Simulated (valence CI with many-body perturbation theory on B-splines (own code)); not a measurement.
# Forbidden lines of Ts XIII

Level of theory: valence CI with perturbative core correlation (CI+MBPT): five valence electrons over a frozen Dirac-Fock core [Rn] 5f14, radial functions for each j: 7 s, 7 p, 8 d, 6 f, 4 g, 1 h, with the one-electron correlation potential Σ1 (screened to all orders), the two-electron term Σ2, the three-electron term Σ3, Breit, model QED; selected single and double excitations, second order for the rest, scaled by the run's own slope (own B-spline code, finite nucleus).

No measured spectrum was set against this ion. As an estimate, terms of the open shell hold to 2 to 4 % of their energy, and close levels can change places. Core correlation moves these levels by up to 18000 cm⁻¹, and in measured spectra 5 to 20 % of such shifts remained as error; rates that hang on mixing are uncertain with them. Among the levels kept, up to 490 cm⁻¹ of a level comes from second order outside the variational space, and about a tenth of that is noise between levels of different J, which matters for small intervals. Only levels of the ground parity were solved; by the run's estimate the other parity begins above the list, which can be wrong where configurations are misplaced. The start configuration was taken from a lighter ion of the sequence.

Lines 51 to 100 of 120 in falling wavelength, among levels below 276430 cm⁻¹, chosen from the decays that carry over 1 % of a level's rate. Wavelengths and rates use the calculated energies, so an error of 2000 cm⁻¹ moves a line at 160.9 nm by 3.2 % and its rate by three times that or more. Electric multipoles are in the length gauge, E1 and E2 with the static RPA response of the core. S is in atomic units (e²a₀⁴ for E2 and M2, e²a₀⁶ for E3), for M1 in squared Bohr magnetons. Weak lines are less certain than strong ones. Lines between different terms over intervals too small for the method are left out, as are lines whose strength nearly cancels.

Levels are named by their leading jj configuration (3d3/2^4 stands for four electrons in 3d with j = 3/2), which in mixed levels can hold well under half, so a name can repeat and another be missing. Letters in brackets count levels of one name in rising energy.

```
λ vac (nm)                        Upper                        Lower  Type   A (s⁻¹)  S (a.u.)
     161.5  (6d3/2^2 6d5/2^3) J=5/2 [a]  (6d3/2^3 6d5/2^2) J=5/2 [a]    M1  8.77e+03  8.22e+00
     160.9  (6d3/2^3 6d5/2^2) J=7/2 [a]        (6d3/2^4 6d5/2) J=5/2    M1  2.14e+03  2.65e+00
     158.2  (6d3/2^2 6d5/2^3) J=3/2 [b]  (6d3/2^3 6d5/2^2) J=7/2 [b]    E2  3.69e+01  1.31e+00
     157.4  (6d3/2^3 6d5/2^2) J=3/2 [a]        (6d3/2^4 6d5/2) J=5/2    M1  4.92e+03  2.85e+00
     157.3    (6d3/2 6d5/2^4) J=7/2 [a]  (6d3/2^2 6d5/2^3) J=5/2 [b]    M1  1.78e+03  2.06e+00
     156.8     (6d3/2^2 6d5/2^3) J=13/2     (6d3/2^3 6d5/2^2) J=11/2    M1  7.39e+02  1.48e+00
     154.4    (6d3/2 6d5/2^4) J=5/2 [a]  (6d3/2^2 6d5/2^3) J=7/2 [a]    M1  2.03e+03  1.66e+00
     153.0  (6d3/2^2 6d5/2^3) J=5/2 [d]  (6d3/2^2 6d5/2^3) J=5/2 [a]    M1  6.26e+02  4.99e-01
     152.9  (6d3/2^2 6d5/2^3) J=3/2 [a]  (6d3/2^3 6d5/2^2) J=3/2 [a]    M1  4.27e+03  2.27e+00
     152.9    (6d3/2 6d5/2^4) J=3/2 [a]  (6d3/2^2 6d5/2^3) J=5/2 [b]    M1  1.53e+03  8.11e-01
     151.4  (6d3/2^2 6d5/2^3) J=5/2 [b]  (6d3/2^3 6d5/2^2) J=3/2 [a]    M1  7.42e+02  5.73e-01
     151.4    (6d3/2 6d5/2^4) J=3/2 [a]  (6d3/2^2 6d5/2^3) J=3/2 [a]    M1  5.20e+03  2.68e+00
     150.9  (6d3/2^2 6d5/2^3) J=7/2 [b]  (6d3/2^3 6d5/2^2) J=5/2 [b]    M1  5.90e+01  6.02e-02
     149.1  (6d3/2^2 6d5/2^3) J=3/2 [b]      (6d3/2^3 6d5/2^2) J=1/2    M1  4.74e+02  2.33e-01
     148.3  (6d3/2^2 6d5/2^3) J=5/2 [b]  (6d3/2^3 6d5/2^2) J=7/2 [a]    M1  1.59e+03  1.15e+00
     147.2  (6d3/2^2 6d5/2^3) J=5/2 [c]  (6d3/2^3 6d5/2^2) J=5/2 [b]    M1  1.70e+02  1.21e-01
     146.7  (6d3/2^2 6d5/2^3) J=9/2 [b]      (6d3/2^3 6d5/2^2) J=9/2    M1  3.76e+03  4.39e+00
     145.9  (6d3/2^2 6d5/2^3) J=7/2 [b]      (6d3/2^3 6d5/2^2) J=9/2    M1  1.15e+03  1.06e+00
     143.8  (6d3/2^2 6d5/2^3) J=3/2 [b]  (6d3/2^3 6d5/2^2) J=5/2 [b]    M1  1.00e+03  4.43e-01
     143.4    (6d3/2 6d5/2^4) J=7/2 [a]  (6d3/2^2 6d5/2^3) J=9/2 [a]    M1  3.72e+03  3.25e+00
     143.2    (6d3/2 6d5/2^4) J=3/2 [a]  (6d3/2^2 6d5/2^3) J=1/2 [a]    M1  4.24e+03  1.85e+00
     143.1  (6d3/2^2 6d5/2^3) J=7/2 [c]  (6d3/2^3 6d5/2^2) J=7/2 [b]    M1  1.54e+03  1.34e+00
     142.6      (6d3/2^3 6d5/2^2) J=9/2        (6d3/2^4 6d5/2) J=5/2    E2  9.01e+00  4.74e-01
     140.5  (6d3/2^2 6d5/2^3) J=7/2 [a]  (6d3/2^3 6d5/2^2) J=5/2 [a]    M1  1.24e+03  1.02e+00
     138.6  (6d3/2^2 6d5/2^3) J=1/2 [b]      (6d3/2^3 6d5/2^2) J=1/2    M1  2.15e+03  4.25e-01
     138.6  (6d3/2^2 6d5/2^3) J=9/2 [b]     (6d3/2^3 6d5/2^2) J=11/2    M1  1.21e+03  1.20e+00
     138.1  (6d3/2^3 6d5/2^2) J=5/2 [b]        (6d3/2^4 6d5/2) J=5/2    M1  8.05e+01  4.71e-02
     138.1  (6d3/2^3 6d5/2^2) J=5/2 [b]        (6d3/2^4 6d5/2) J=5/2    E2  4.64e+01  1.25e+00
     135.6    (6d3/2 6d5/2^4) J=7/2 [a]  (6d3/2^2 6d5/2^3) J=7/2 [a]    M1  3.15e+03  2.33e+00
     135.1    (6d3/2 6d5/2^4) J=5/2 [a]  (6d3/2^2 6d5/2^3) J=5/2 [a]    M1  1.16e+04  6.36e+00
     133.6      (6d3/2^3 6d5/2^2) J=1/2        (6d3/2^4 6d5/2) J=5/2    E2  2.91e+00  2.21e-02
     131.3  (6d3/2^2 6d5/2^3) J=9/2 [b]  (6d3/2^3 6d5/2^2) J=7/2 [a]    M1  1.17e+03  9.85e-01
     131.3  (6d3/2^2 6d5/2^3) J=7/2 [c]  (6d3/2^3 6d5/2^2) J=5/2 [b]    M1  7.33e+02  4.92e-01
     130.7  (6d3/2^2 6d5/2^3) J=7/2 [b]  (6d3/2^3 6d5/2^2) J=7/2 [a]    M1  6.26e+01  4.15e-02
     130.6  (6d3/2^2 6d5/2^3) J=3/2 [c]  (6d3/2^3 6d5/2^2) J=3/2 [b]    M1  8.46e+02  2.79e-01
     130.2  (6d3/2^2 6d5/2^3) J=5/2 [c]  (6d3/2^3 6d5/2^2) J=3/2 [a]    M1  9.82e+02  4.82e-01
     127.9  (6d3/2^2 6d5/2^3) J=5/2 [c]  (6d3/2^3 6d5/2^2) J=7/2 [a]    M1  2.59e+03  1.21e+00
     127.5  (6d3/2^2 6d5/2^3) J=3/2 [b]  (6d3/2^3 6d5/2^2) J=3/2 [a]    M1  1.07e+03  3.29e-01
     127.4  (6d3/2^2 6d5/2^3) J=7/2 [c]      (6d3/2^3 6d5/2^2) J=9/2    M1  1.25e+03  7.65e-01
     127.0  (6d3/2^3 6d5/2^2) J=7/2 [b]        (6d3/2^4 6d5/2) J=5/2    M1  8.21e+01  4.99e-02
     126.0  (6d3/2^2 6d5/2^3) J=9/2 [c]  (6d3/2^3 6d5/2^2) J=7/2 [b]    M1  1.46e+03  1.08e+00
     124.3  (6d3/2^2 6d5/2^3) J=5/2 [d]  (6d3/2^3 6d5/2^2) J=3/2 [b]    M1  1.31e+03  5.59e-01
     123.9  (6d3/2^2 6d5/2^3) J=3/2 [a]  (6d3/2^3 6d5/2^2) J=5/2 [a]    M1  2.98e+03  8.39e-01
     120.5    (6d3/2 6d5/2^4) J=7/2 [a]  (6d3/2^2 6d5/2^3) J=5/2 [a]    M1  4.94e+02  2.56e-01
     119.8  (6d3/2^2 6d5/2^3) J=1/2 [b]  (6d3/2^3 6d5/2^2) J=3/2 [a]    M1  2.99e+03  3.81e-01
     117.8    (6d3/2 6d5/2^4) J=3/2 [a]  (6d3/2^2 6d5/2^3) J=5/2 [a]    M1  1.16e+03  2.81e-01
     113.6  (6d3/2^2 6d5/2^3) J=9/2 [c]      (6d3/2^3 6d5/2^2) J=9/2    E2  4.28e+01  7.24e-01
     110.5  (6d3/2^2 6d5/2^3) J=7/2 [b]  (6d3/2^3 6d5/2^2) J=5/2 [a]    M1  2.91e+01  1.17e-02
     108.7  (6d3/2^2 6d5/2^3) J=9/2 [c]     (6d3/2^3 6d5/2^2) J=11/2    M1  3.86e+02  1.84e-01
     107.7  (6d3/2^2 6d5/2^3) J=3/2 [c]  (6d3/2^3 6d5/2^2) J=7/2 [b]    E2  1.25e+02  6.48e-01
```

Time and hardware: the calculation behind this took 12 min of wall time on one thread of Intel Xeon at 2.3 GHz. The host was shared with other jobs.
